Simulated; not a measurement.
Input (PBE0/def2-QZVPP):
A basis named .json is the Basis Set Exchange file of that set.

Input:
```yaml
crystal:
  periodic: [false, false, false]
  atoms:
    - {symbol: Mg, position_ang: [-0.00000000, -0.00000000, -0.13407931]}
    - {symbol: H, position_ang: [0.00000000, 0.00000000, 1.60895168]}
basis:
  gaussian:
    orbitals: def2-QZVPP.json
hamiltonian:
  xc: {name: PBE0}
magnetization: {spin_polarized: true, initial_magnetization: 1}
```

End of the output:

```
integrals: 0.01 GiB planned
438 factors; their error is unknown
mean field: 0.22 GiB planned
mean field evaluation 1: about -5455.6774 eV, gradient 8.6e0 eV
mean field evaluation 2: about -5456.0972 eV, gradient 5.8e0 eV
mean field evaluation 4: about -5456.4498 eV, gradient 1.4e-1 eV
mean field evaluation 8: about -5456.4945 eV, gradient 2.1e-2 eV
mean field -5456.49447897 eV, -200.5224735573 hartree, gradient 4.7e-5 eV, S^2 0.754493; 0 other end points of the search recorded, 0 dependent functions left out
reference -5456.49451117 eV, -200.5224747408 hartree; 7, 6 occupied and 86, 87 virtual orbitals, 438 factors
Total energy: -5456.49451117 eV, -200.5224747408 hartree
```
